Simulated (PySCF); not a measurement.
## Ligand-field analysis of [Mo(NCS)6]3-

[Mo(NCS)6]3- holds Mo(III), d3, at total charge -3. The structure is a PBE0-D3(BJ)/def2-SVP, IEF-PCM water geometry optimised for multiplicity 4; coordination octahedral, point group C1, metal–donor distances 2.09 Å.

The d shell alone is too small an active space for [Mo(NCS)6]3- (an active orbital has only 0.65 squared overlap with the free ion's shell): its levels, fitted parameters, g values and moments show what this model gives and aren't sound predictions.

```
19

Mo    0.000    0.000    0.000
N     0.003    2.086    0.001
C     0.027    3.268    0.015
S     0.058    4.886    0.032
N     0.001   -2.086    0.002
C     0.003   -3.268    0.010
S     0.005   -4.887    0.019
N     0.002   -0.004    2.086
C     0.021   -0.038    3.267
S     0.046   -0.084    4.886
N     0.003   -0.003   -2.086
C     0.023    0.000   -3.268
S     0.049    0.004   -4.887
N     2.086    0.002   -0.003
C     3.267    0.016   -0.016
S     4.887    0.035   -0.034
N    -2.086    0.000   -0.002
C    -3.268   -0.008   -0.007
S    -4.887   -0.017   -0.015
```

Method (PySCF 2.14, density fitting): CASSCF(3,5) with orbitals averaged over all microstates of the shell, strongly contracted NEVPT2 on the averaged canonical orbitals; basis x2c-TZVPall on the metal, x2c-SVPall elsewhere; spin-free X2C; IEF-PCM water; spin-orbit coupling by state interaction with the mean-field operator over all roots.

## Spin-free states

```
2S+1  deg.  cubic parent  free-ion term  CASSCF / cm⁻¹  NEVPT2 / cm⁻¹    f(ED)          occupations
   4     1     4A2g 1.00        4F 1.00              0              0        –  1.0 1.0 1.0 0.0 0.0
   2     1      2Eg 1.00        2G 0.58          12367          10674        –  1.0 1.0 1.0 0.0 0.0
   2     1      2Eg 1.00        2G 0.58          12367          10675        –  1.0 1.0 1.0 0.0 0.0
   2     1     2T1g 1.00        2H 0.35          12768          10879        –  1.0 1.0 1.0 0.0 0.0
   2     1     2T1g 1.00        2H 0.35          12764          10881        –  1.0 1.0 1.0 0.0 0.0
   2     1     2T1g 1.00        2H 0.35          12766          10882        –  1.0 1.0 1.0 0.0 0.0
   2     1     2T2g 1.00        2D 0.49          19863          16909        –  1.0 1.0 1.0 0.0 0.0
   2     1     2T2g 1.00        2D 0.49          19865          16919        –  1.0 1.0 1.0 0.0 0.0
   2     1     2T2g 1.00        2D 0.49          19866          16920        –  1.0 1.0 1.0 0.0 0.0
   4     1     4T2g 1.00        4F 1.00          32743          36103  1.3e-05  0.8 0.9 0.2 0.8 0.2
   4     1     4T2g 1.00        4F 1.00          32744          36105  3.8e-06  0.1 0.9 0.9 0.7 0.3
   4     1     4T2g 1.00        4F 1.00          32753          36114  4.0e-06  1.0 0.1 0.9 0.0 1.0
   4     1     4T1g 1.00        4P 0.68          39995          41355  1.3e-06  0.9 0.3 0.8 0.9 0.1
   4     1     4T1g 1.00        4P 0.68          40004          41369  6.5e-06  0.4 0.8 0.8 0.3 0.7
   4     1     4T1g 1.00        4P 0.68          40012          41380  8.0e-07  0.7 0.9 0.4 0.3 0.7
   2     1     2A1g 1.00        2G 1.00          42450          44496        –  0.7 0.7 0.7 0.5 0.5
   2     1     2T2g 1.00        2G 0.56          44750          46156        –  0.9 0.9 0.2 0.8 0.2
   2     1     2T2g 1.00        2G 0.56          44751          46157        –  0.1 1.0 0.9 0.7 0.3
   2     1     2T2g 1.00        2G 0.56          44758          46166        –  1.0 0.1 0.9 0.1 0.9
   2     1     2T1g 1.00        2H 0.56          44937          46278        –  0.9 0.9 0.2 0.7 0.3
   2     1     2T1g 1.00        2H 0.56          44938          46279        –  0.1 1.0 0.9 0.6 0.4
   2     1     2T1g 1.00        2H 0.56          44944          46286        –  1.0 0.1 0.9 0.1 0.8
   2     1      2Eg 1.00        2D 0.50          46258          47308        –  0.5 1.1 0.5 0.6 0.4
   2     1      2Eg 1.00        2D 0.50          46260          47311        –  0.9 0.3 0.8 0.4 0.6
   2     1     2T1g 1.00        2F 0.41          49950          49865        –  0.9 0.2 0.8 0.8 0.2
   2     1     2T1g 1.00        2F 0.41          49955          49873        –  0.4 0.9 0.8 0.4 0.7
   2     1     2T1g 1.00        2F 0.41          49959          49880        –  0.7 0.9 0.4 0.3 0.7
   2     1     2T2g 1.00        2F 0.58          53532          51945        –  0.9 0.3 0.9 0.8 0.2
   2     1     2T2g 1.00        2F 0.58          53538          51955        –  0.5 0.9 0.7 0.3 0.6
   2     1     2T2g 1.00        2F 0.58          53545          51964        –  0.7 0.9 0.5 0.3 0.7
   2     1     2A2g 1.00        2F 1.00          55433          53510        –  0.7 0.7 0.7 0.5 0.5
   2     1      2Eg 1.00        2D 0.84          64391          60480        –  0.8 0.3 0.8 0.9 0.1
   2     1      2Eg 1.00        2D 0.84          64402          60493        –  0.5 1.0 0.5 0.1 0.9
   4     1     4T1g 1.00        4F 0.68          67851          73288  1.2e-07  0.3 0.3 0.3 1.0 1.0
   4     1     4T1g 1.00        4F 0.68          67853          73288  5.3e-08  0.5 0.0 0.5 1.0 1.0
   4     1     4T1g 1.00        4F 0.68          67860          73297  1.1e-07  0.2 0.7 0.2 1.0 1.0
   2     1     2T1g 1.00        2H 0.63          77408          81528        –  0.1 0.2 0.7 1.0 1.0
   2     1     2T1g 1.00        2H 0.63          77409          81529        –  0.6 0.3 0.0 1.0 1.0
   2     1     2T1g 1.00        2H 0.63          77410          81530        –  0.3 0.4 0.2 1.0 1.0
   2     1     2T2g 1.00        2G 0.37          79364          82610        –  0.0 0.9 0.1 1.7 0.3
   2     1     2T2g 1.00        2G 0.37          79377          82626        –  0.8 0.1 0.2 0.7 1.3
   2     1     2T2g 1.00        2G 0.37          79380          82631        –  0.2 0.1 0.7 0.6 1.4
   2     1     2T1g 1.00        2F 0.52          83692          85578        –  0.0 0.8 0.2 1.0 1.0
   2     1     2T1g 1.00        2F 0.52          83693          85583        –  0.6 0.1 0.4 1.0 1.0
   2     1     2T1g 1.00        2F 0.52          83694          85584        –  0.4 0.1 0.5 1.0 1.0
```

Only the lowest 45 spin-free levels are listed. Energies are counted from the ground state at NEVPT2 level. Weights follow the labels. f(ED) is the electric-dipole oscillator strength from the ground state at the fixed geometry, without vibronic coupling; occupations, where given, run over the ligand-field orbitals from the lowest.

## Ligand-field fit

```tsv
cm⁻¹	CASSCF
10Dq	33342
B	630
B, free ion	816
C	2558
C, free ion	3285
rms of the fit	446
```

| orbital | CASSCF / cm⁻¹ | metal share | main function |
| --- | --- | --- | --- |
| 1 | 0 | 0.89 | degenerate set |
| 2 | 2 | 0.89 | degenerate set |
| 3 | 4 | 0.89 | degenerate set |
| 4 | 33337 | 0.81 | z2 1.00 |
| 5 | 33351 | 0.81 | x2-y2 1.00 |

ζ = 690 cm⁻¹, against 788 for the free ion.

## Spin-orbit levels

| E / cm⁻¹ | deg. | make-up | g (S′ = 1/2) |
| --- | --- | --- | --- |
| 0.0 | 2 | 1.00 4A2g | 1.02 1.25 5.67 |
| 0.0 | 2 | 1.00 4A2g | 1.74 2.68 4.95 |
| 10648.4 | 2 | 0.73 2Eg + 0.24 2Eg | 0.26 0.94 1.54 |
| 10649.2 | 2 | 0.73 2Eg + 0.24 2Eg | 0.46 0.90 1.52 |
| 10808.4 | 2 | 0.63 2T1g + 0.23 2T1g + 0.10 2T1g | 0.73 2.52 3.37 |
| 10810.7 | 2 | 0.54 2T1g + 0.41 2T1g | 0.38 0.79 4.16 |
| 10968.8 | 2 | 0.34 2T1g + 0.33 2T1g + 0.33 2T1g | 0.55 0.56 0.57 |
| 16957.2 | 2 | 0.68 2T2g + 0.16 2T2g + 0.15 2T2g | 0.02 0.05 0.18 |
| 16965.6 | 2 | 0.49 2T2g + 0.48 2T2g | 0.00 0.02 0.07 |
| 17129.3 | 2 | 0.35 2T2g + 0.34 2T2g + 0.31 2T2g | 1.87 1.90 2.10 |
| 35882.8 | 2 | 0.34 4T2g + 0.34 4T2g + 0.32 4T2g | – |
| 36029.5 | 2 | 0.49 4T2g + 0.41 4T2g + 0.09 4T2g | – |
| 36034.7 | 2 | 0.55 4T2g + 0.25 4T2g + 0.18 4T2g | – |
| 36266.7 | 2 | 0.46 4T2g + 0.44 4T2g + 0.09 4T2g | – |
| 36270.4 | 2 | 0.58 4T2g + 0.21 4T2g + 0.20 4T2g | – |
| 36312.6 | 2 | 0.36 4T2g + 0.33 4T2g + 0.31 4T2g | – |

Only the lowest levels are listed: 32 of 120 states.

## Magnetism

The ground multiplet follows a spin Hamiltonian with S = 3/2, g = 1.963, 1.963, 1.963, D = -0.02 cm⁻¹, E/|D| = 0.20 (spin-orbit part alone); the lowest levels hold 100 % of the spin-free ground state. μeff is 3.81 μB at 300 K and 3.80 μB at 10 K; the spin-only value is 3.88 μB.

```
T / K  χT / cm³ K mol⁻¹  μeff / μB
    2             1.808       3.80
    5             1.808       3.80
   10             1.808       3.80
   20             1.808       3.80
   30             1.808       3.80
   50             1.809       3.80
   75             1.810       3.80
  100             1.810       3.81
  150             1.812       3.81
  200             1.813       3.81
  250             1.814       3.81
  300             1.815       3.81
```

Powder magnetisation at 2 K: 0.79 μB at 0.5 T, 1.45 μB at 1 T, 2.27 μB at 2 T, 2.63 μB at 3 T, 2.87 μB at 5 T, 2.92 μB at 7 T.

NEVPT2 on the d shell alone tends to put d–d bands too high for such charged or covalently bound ions.

The job took 3.5 min on one thread of Intel Xeon Platinum 8488C (shared host), with 339 basis functions and a peak of 1.2 GiB, launched as `OMP_NUM_THREADS=1 python lf_run.py task.json out`.
